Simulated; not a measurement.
The numbers below are computed, except where a source is named.
Neutral caesium, configuration [Xe] 6s1.

Code: a radial shooting solver on a logarithmic mesh with Libxc functionals. Model: Dirac Kohn-Sham, HCTH/407, spin-unpolarised, spherical densities, finite nucleus; Fermi nuclear charge, rms radius 4.8041 fm.

Energy parts (eV):
| part | energy |
|---|---|
| total | -212106.43 |
| kinetic | 225828.62 |
| electron-nucleus | -515695.85 |
| Hartree | 83139.78 |
| exchange-correlation | -5378.98 |

Orbitals (lengths in bohr, moments of r in powers of bohr; r(90%) holds 90 % of the orbital's charge):
orbital  occ.  eigenvalue (eV)  r(90%)      <r^4>
1s1/2       2        -35759.08  0.0470  2.249e-06
2s1/2       2        -5614.923   0.173  0.0003769
2p1/2       2        -5285.254   0.154  0.0002389
2p3/2       4        -4932.997   0.162  0.0002910
3s1/2       2        -1169.220   0.439    0.01581
3p1/2       2        -1031.132   0.434    0.01490
3p3/2       4        -963.4836   0.450    0.01733
3d3/2       4        -720.4270   0.425    0.01370
3d5/2       6        -706.0238   0.430    0.01436
4s1/2       2        -221.4250   0.998     0.4323
4p1/2       2        -171.7199    1.05     0.5229
4p3/2       4        -157.8875    1.09     0.6071
4d3/2       4         -76.8613    1.25      1.058
4d5/2       6         -74.5537    1.27      1.113
5s1/2       2         -27.0520    2.51      17.34
5p1/2       2         -14.9340    2.96      33.93
5p3/2       4         -13.2786    3.11      41.33
5d3/2       0          -0.5120    11.0       5745
5d5/2       0          -0.4781    11.2       6383
6s1/2       1          -2.1447    8.91       2502
6p1/2       0          -0.9302    11.8       8402
6p3/2       0          -0.8725    12.1       9289

The highest occupied level is 6s1/2 at -2.145 eV. The density falls to 0.001 e/bohr^3 at r = 4.69 bohr.

Cost: the calculation behind this took 0.2 s (wall time) on one thread (processor not recorded).
